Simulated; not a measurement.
Calculated with an electronic-structure code (gas phase, PBE0-D4/def2-TZVP geometries, no zero-point term in ΔE). CCSD(T)/CBS adds triple-zeta CCSD(T) − MP2 to the extrapolated MP2 energy (def2 sets, frozen cores). DFT in def2-TZVPP. B3LYP here is the variant with VWN-RPA as its local correlation; programs differ in this. One conformer a species, not always the lowest.

Reaction (cleavage of the Al–Al bond): `[CH3][Al]([AlH2])[SiH3]` + `NC(O)=S` → `NC(=S)[O][AlH2]` + `[CH3][AlH][SiH3]`

CCSD(T)/CBS gives -105.2 kJ/mol.

Another level gave -83.0 kJ/mol. Which?
A. B3LYP/def2-TZVPP
B. MP2/def2-TZVPP
C. PBE-D4/def2-TZVPP
D. r2SCAN/def2-TZVPP

C. PBE-D4 -83.0, r2SCAN -101.5, MP2/def2-TZVPP -113.4, B3LYP -107.3 kJ/mol.

Largest T1 diagnostic among the species: 0.017.

The D4 term adds −3.2 kJ/mol with B3LYP and −1.5 kJ/mol with PBE0; it sums over pairs of atoms, weighted by their polarisabilities, and B3LYP, whose exchange is more repulsive, gets the larger term. From PBE to PBE0 (25 % exact exchange), in def2-TZVPP and without D4, ΔE moves by −3.8 kJ/mol.

CCSD(T)/CBS has its own doubt, a few kJ/mol and more with outer-core shells, so smaller differences from it don't rank the levels.

Wall-clock times of runs on species here (7 to 12 atoms): PBE-D4/def2-TZVPP single point (4 runs), 1.8 to 2.8 s each on 2 to 4 threads; PBE0-D4/def2-TZVP vibrational analysis (2 runs), 78 s to 1.8 min each on 2 threads. They ran on Arm Neoverse V1 or Arm Neoverse V2 (where recorded). Some hosts were shared, and the program was a development build.
